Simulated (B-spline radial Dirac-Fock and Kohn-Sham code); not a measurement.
Radiative decay of the L3 hole in Db²⁺

System: dubnium as Db²⁺, configuration [Rn] 5f14 6d2 7s1 (predicted ground configuration).

Model: one-electron (LDA, Dirac) transition rates at Dirac-Fock energies. Program: a B-spline atomic structure program.

```
 line  multipole  energy (eV)  rate (s⁻¹)  share (%)
L3-M1         E1      14934.7    5.49e+14       5.46
L3-M2         E2      15403.4    7.41e+12     0.0737
L3-M3         E2      17197.0    6.99e+12     0.0695
L3-M4         E1      17910.4    7.45e+14       7.41
L3-M5         E1      18237.3    6.52e+15       64.9
L3-N1         E1      21035.2    1.43e+14       1.42
L3-N3         E2      21757.6    2.00e+12     0.0199
L3-N4         E1      22100.9    1.57e+14       1.56
L3-N5         E1      22187.1    1.47e+15       14.6
L3-N6         E2      22640.1    3.26e+12     0.0325
L3-N7         E2      22664.1    1.77e+13      0.176
L3-O1         E1      22817.5    4.05e+13      0.403
L3-O4         E1      23186.2    3.53e+13      0.351
L3-O5         E1      23206.0    3.30e+14       3.28
L3-P1         E1            –    8.67e+12     0.0862
L3-O7         E2      23370.2    3.04e+12     0.0302
L3-P5         E1      23393.7    6.10e+12     0.0607
```

The listed lines hold 100.0 % of the radiative rate. A dash stands for an energy that rests on an unreliable hole state. The radiative width is 6.62 eV in the length form and 6.72 eV in the velocity form; the two differ because the transition energies are not eigenvalue differences of the potential that gave the orbitals.

Values without a named source are computed, but for edge energies of neutral atoms, which are taken from tables.
